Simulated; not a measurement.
The gradient vanishes at this geometry of H4O3Si2 (drawn as O[SiH]1O[SiH2]O1).

```xyz
9

O      2.0008     0.8436    -0.4684
Si     0.5327     0.2435    -0.7944
O      0.1548    -1.2132    -0.0631
Si    -1.1481    -0.4963     0.7005
O     -0.7505     0.9678    -0.0018
H      2.2810     0.9344     0.4441
H      0.4296     0.2419    -2.2586
H     -2.4577    -1.0276     0.2636
H     -1.0427    -0.4941     2.1778
```
Charge 0, spin multiplicity 1.

Question: A frequency calculation with PBE0/def2-TZVP, restricted follows. What does it show?

Answer: Minimum. Vibrational wavenumbers (cm⁻¹): 161, 198, 345, 377, 555, 612 (the lowest ones).
